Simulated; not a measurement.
The numbers below are computed, except where a source is named.
Question: Excited configurations of neutral bohrium: one electron is placed in a higher orbital outside [Rn] 5f14 6d4 7s2. The ground configuration is [Rn] 5f14 6d5 7s2. Code: a radial shooting solver on a logarithmic mesh with Libxc functionals. Model: non-relativistic Kohn-Sham, PBE, spin-polarised, spherical densities, point nucleus; open shells are filled with parallel spins first (spin-orbit coupling, left out, can overturn this in heavy ions); relativity is left out, which matters for an element this heavy. Excitation = E - E(ground); binding = E(ion) - E, where the ion is the core of charge +1; n* = 1/sqrt(2 binding) in atomic units, and the quantum defect is n - n*.

outer orbital  excitation (eV)  binding (eV)     n*  quantum defect  eigenvalue (eV)  <r> (bohr)
7p                       7.635         5.101  1.633           5.367           -2.805       4.397
7d                      10.946         1.790  2.757           4.243           -0.795       9.164

Estimate the row for 7f.

Answer: excitation (eV) 12.035; binding (eV) 0.701; n* 4.406; quantum defect 2.594; eigenvalue (eV) -0.403; <r> (bohr) 26.93. The Delta-SCF ionisation energy is 12.736 eV (NIST Atomic Spectra Database: 7.7 eV, semi-empirical). Self-interaction in the functional shifts the binding energies and quantum defects, so they are the method's values and not measured ones. Relativity is left out here, which matters for elements this heavy. Open shells are spherical and high-spin; term and fine-structure splittings are not resolved.

Cost: 5 timed runs behind this took 0.3 to 0.66 s of wall time each (median 0.35 s), on one thread (processor not recorded).
